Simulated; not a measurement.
Values are calculated unless marked as measured or tabulated.
Species: No57+. Configuration: [Kr] 4d9. Code: a radial shooting solver on a logarithmic mesh with Libxc functionals. Model: scalar-relativistic Kohn-Sham, BLYP, spin-polarised, spherical densities, finite nucleus; open shells are filled with parallel spins first (spin-orbit coupling, left out, can overturn this in heavy ions); Fermi nuclear charge, rms radius 5.9 fm (estimated from 0.836 A^(1/3) + 0.57 fm).

Unscreened Slater integrals over Kohn-Sham orbitals (cm^-1). They are taken over the spin-up orbitals.

integral,value
"F0(4d,4d)",722100
"F2(4d,4d)",366400
"F4(4d,4d)",249790
"F0(4d,4p)",720500
"F2(4d,4p)",366990
"G1(4d,4p)",455870
"G3(4d,4p)",292290
"F0(4d,4s)",744380
"G2(4d,4s)",369010
"F0(4p,4p)",721220
"F2(4p,4p)",373280
"F0(4p,4s)",744420
"G1(4p,4s)",491720
"F0(4s,4s)",771440

Derived for the open shells (J is the average intra-shell exchange parameter used in DFT+U). 4d: Racah B = F2/49 - 5 F4/441 = 4646 cm^-1, C = 35 F4/441 = 19820 cm^-1, C/B = 4.27, F4/F2 = 0.682, J = (F2 + F4)/14 = 44010 cm^-1.

The calculation behind this needed 0.26 s (wall time) on one thread (processor not recorded).
